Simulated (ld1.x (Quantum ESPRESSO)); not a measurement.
Pseudopotential generation for C (Z = 6): ultrasoft, PBE, non-relativistic.

Input for ld1.x (Quantum ESPRESSO) 7.5:

```
&input
   title='C', zed=6., rel=0, dft='PBE', iswitch=3,
   config='[He] 2s1.75 2p2.25',
   nld=2, rlderiv=1.70, eminld=-3.0, emaxld=5.0, deld=0.02
 /
 &inputp
   pseudotype=3, tm=.true., lloc=-1, rcloc=1.25,
   nlcc=.false.,
   which_augfun='PSQ', rmatch_augfun_nc=.true.,
   file_pseudopw='C.UPF', file_wfcaegen='ae.wfc', file_wfcncgen='nc.wfc', file_beta='beta', file_chi='chi', file_wfcusgen='us.wfc'
 /
4
2S  1  0   1.75   0.00  1.10  1.40  0.0
2S  1  0   0.00  -0.40  1.10  1.40  0.0
2P  2  1   2.25   0.00  1.30  1.55  0.0
2P  2  1   0.00   0.10  1.30  1.55  0.0
 &test
   configts(1)='2s1.75 2p2.25'
 /
```

Command:

```bash
ld1.x < C.in > C.out
```

Resulting log (shortened: banner, matrices, multipoles, cross overlaps and the repeated all-electron block are left out):

```
Program LD1 v.7.5
     --------------------------- All-electron run ----------------------------

     C

     atomic number is  6.00
     dft =PBE   lsd =0 sic =0 latt =0  beta=0.20 tr2=1.0E-14
     Exchange-correlation= PBE
                           (   1   4   3   4   0   0   0)
     mesh =1073 r(mesh) = 100.30751 a.u. xmin = -7.00 dx = 0.01250
     1 Ry =  13.60569312 eV

     n l     nl                  e(Ry)          e(Ha)          e(eV)
     1 0     1S 1( 2.00)       -20.1025       -10.0512      -273.5081
     2 0     2S 1( 1.75)        -1.0185        -0.5092       -13.8572
     2 1     2P 1( 2.25)        -0.3969        -0.1985        -5.4002

     final scf error:  2.4E-15 reached in  37 iterations

     Etot =     -75.341510 Ry,     -37.670755 Ha,   -1025.073464 eV

     Ekin =      75.078835 Ry,      37.539418 Ha,    1021.499595 eV
     Encl =    -175.596564 Ry,     -87.798282 Ha,   -2389.112964 eV
     Eh   =      35.297428 Ry,      17.648714 Ha,     480.245973 eV
     Exc  =     -10.121209 Ry,      -5.060605 Ha,    -137.706068 eV

     normalization and overlap integrals

     s(1S/1S) =  1.000000  <r> =   0.2708  <r2> =    0.0994  r(max) =   0.1730
     s(2S/2S) =  1.000000  <r> =   1.5706  <r2> =    2.9869  r(max) =   1.2162
     s(2P/2P) =  1.000000  <r> =   1.7929  <r2> =    4.2205  r(max) =   1.2011

     ------------------------ End of All-electron run ------------------------

     --------------------- Generating US pseudopotential ---------------------

      Generating local potential from pseudized AE potential:
      Matching radius rcloc =   1.2500

      Local pseudo, rcloc= 1.263 Estimated cut-off energy=    15.06 Ry
      Wfc-us  2S rcutus= 1.395  Estimated cut-off energy=    23.52 Ry
      Wfc-us  2S rcutus= 1.395  Estimated cut-off energy=    24.89 Ry
      Wfc-us  2P rcutus= 1.542  Estimated cut-off energy=    32.12 Ry
      Wfc-us  2P rcutus= 1.542  Estimated cut-off energy=    33.76 Ry

     Q pseudized with Bessel functions
     Expected ecutrho=     217.3588 due to l1=  1   l2=  1

     ------------------- End of pseudopotential generation -------------------

     Computing logarithmic derivative in   1.69386
     Computing logarithmic derivative in   1.69386
     Computing the partial wave expansion
     R is outside the sphere for l=    0 j= 0.00
     R is outside the sphere for l=    0 j= 0.00
     R is outside the sphere for l=    1 j= 0.00
     R is outside the sphere for l=    1 j= 0.00

     ---------------------- Testing the pseudopotential ----------------------

     C

     atomic number is  6.00   valence charge is  4.00
     dft =PBE   lsd =0 sic =0 latt =0  beta=0.20 tr2=1.0E-14
     mesh =1073 r(mesh) = 100.30751 xmin = -7.00 dx = 0.01250

     n l     nl             e AE (Ry)        e PS (Ry)    De AE-PS (Ry)
     1 0     2S   1( 1.75)       -1.01849       -1.01849        0.00000
     2 1     2P   1( 2.25)       -0.39691       -0.39691        0.00000

     eps = 2.0E-25  iter =  1

     Etot =     -75.341510 Ry,     -37.670755 Ha,   -1025.073464 eV
     Etotps =   -10.575258 Ry,      -5.287629 Ha,    -143.883715 eV

     Ekin =       5.896827 Ry,       2.948413 Ha,      80.230416 eV
     Encl =     -23.537539 Ry,     -11.768769 Ha,    -320.244532 eV
     Ehrt =       8.719419 Ry,       4.359710 Ha,     118.633740 eV
     Ecxc =      -2.805988 Ry,      -1.402994 Ha,     -38.177416 eV
     Epseu=       1.152023 Ry,       0.576012 Ha,      15.674077 eV

     ---------------------- End of pseudopotential test ----------------------
```

Generation and configuration tests took about 0.81 s on one core of a shared server CPU.
